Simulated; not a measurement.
Valence configurations of Rn III. All-electron calculation, scalar-relativistic Kohn-Sham, SCAN, spin-unpolarised, spherical densities, finite nucleus; meta-GGA in the generalised Kohn-Sham scheme; Fermi nuclear charge, rms radius 5.6915 fm. Program: a radial shooting solver on a logarithmic mesh with Libxc functionals. Energies are relative to [Hg] 6p4; eigenvalues in eV.

| valence | E (eV) | e(4f) | e(5d) | e(6p) | e(6s) |
|---|---|---|---|---|---|
| [Hg] 6p4 | 0.000 | -238.88 | -67.003 | -25.264 | -41.045 |
| [Xe] 4f13 5d10 6s2 6p5 | 224.08 | -261.80 | -74.610 | -27.076 | -43.939 |
| [Xe] 4f14 5d9 6s2 6p5 | 43.450 | -246.21 | -72.083 | -26.857 | -43.625 |
| [Xe] 4f14 5d10 6s1.5 6p4.5 | 7.948 | -239.78 | -67.851 | -25.631 | -41.628 |
| [Xe] 4f14 5d10 6p6 | 32.277 | -242.42 | -70.263 | -26.740 | - |
| [Xe] 4f14 5d10 6s1 6p5 | 15.993 | -240.67 | -68.675 | -26.004 | -42.172 |

NIST lists [Hg] 6p4 as the ground configuration; this level of theory agrees among the configurations tried. The energies are those of spherical spin-averaged densities, not of single terms.

Time and hardware: 6 timed runs behind this took 0.17 to 0.19 s of wall time each (median 0.17 s), on one thread (processor not recorded).
